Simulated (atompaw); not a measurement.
**radium: PAW (atompaw) pseudisation with LDA (PW92), scalar-relativistic reference atom.**

atompaw 4.2.0.5 was run on this input:

```
Ra 88
LDA-PW scalarrelativistic loggrid 2001 logderivrange -5 5 251
7 7 6 4 0 0
7 1 0
6 2 0
0 0 0
c
c
c
c
c
v
v
c
c
c
c
v
v
c
c
c
v
c
2
3.00 2.90 2.90 1.70
n
n
y
3.65
n
bloechl besselshape
3 1 vpsmatchnc
PWSCFOUT
UPFDX 0.0125d0 UPFXMIN -7.d0 UPFZMESH 88.d0
END
```

Command:

```bash
atompaw < Ra.input > Ra.log
```

The program printed (summary file):

```
[... start of the log left out ...]

 Radial integration grid is logarithmic
 r0 =   7.8597703E-05 h =   6.9165979E-03   n =      2001 rmax =   8.0000000E+01

 Scalar relativistic calculation

 SCatom converged in   5 iterations
   nz     =  88.00
   delta  =       3.875357128854E-14

 Valence Electron Orbital energies:
  n  l      occupancy      energy
   6  0      2.0000000E+00 -2.5863523E+00
   7  0      2.0000000E+00 -2.5143429E-01
   6  1      6.0000000E+00 -1.2276457E+00
   7  1      0.0000000E+00 -7.7699490E-02
   6  2      0.0000000E+00 -1.0531551E-01

 Total energy
   Total                    :   -49923.06241421823506
   Valence                  :     -885.37769077427072

 PAW parameters:
       lmax =            2
         rc =    3.0148020275862750
        irc =         1527
   rc_shape =    2.9123207120579608
    rc_vloc =    2.9123207120579608
    rc_core =    1.7097603988427323

iter nodes cp cpmin cpmax 999 0 NaN -1.0000000E+02 1.0000000E+02
iter nodes del 999 0 NaN
bsolv iter cp 1000 NaN
iter nodes cp cpmin cpmax 1000 0 NaN -1.0000000E+02 1.0000000E+02
iter nodes del 1000 0 NaN
terminating projector 1000
```

The run stopped because the iteration for the Blöchl projector did not settle.

The run took about 27 s on one core of a shared server CPU.
